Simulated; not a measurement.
Coulomb parameter of the 5f shell of the plutonium ion Pu+ in the model configuration [Rn] 5f6 7s1, as a second difference U = [E(n + 0.5) + E(n - 0.5) - 2 E(n)] / (0.5)^2 with all orbitals relaxed. "Bare": the charge of the atom changes with n. "Screened": the 7s shell takes up the change at fixed total charge, which measures U(5f,5f) + U(7s,7s) - 2 U(5f,7s). Method: scalar-relativistic Kohn-Sham, BLYP, spin-unpolarised, spherical densities, finite nucleus; Fermi nuclear charge, rms radius 5.8948 fm; computed with a radial shooting solver on a logarithmic mesh with Libxc functionals.

case              configuration  E - E(n) (eV)
start              [Rn] 5f6 7s1          0.000
bare +0.5        [Rn] 5f6.5 7s1         -2.707
bare -0.5        [Rn] 5f5.5 7s1          5.395
screened +0.5  [Rn] 5f6.5 7s0.5          0.838
screened -0.5  [Rn] 5f5.5 7s1.5         -0.098

U(bare) = 10.755 eV, U(screened by 7s) = 2.958 eV, against the Slater integral F0(5f,5f) = 17.789 eV with frozen orbitals.

Cost: 5 timed runs behind this needed 0.14 to 0.16 s of wall time each (median 0.15 s), on one thread (processor not recorded).
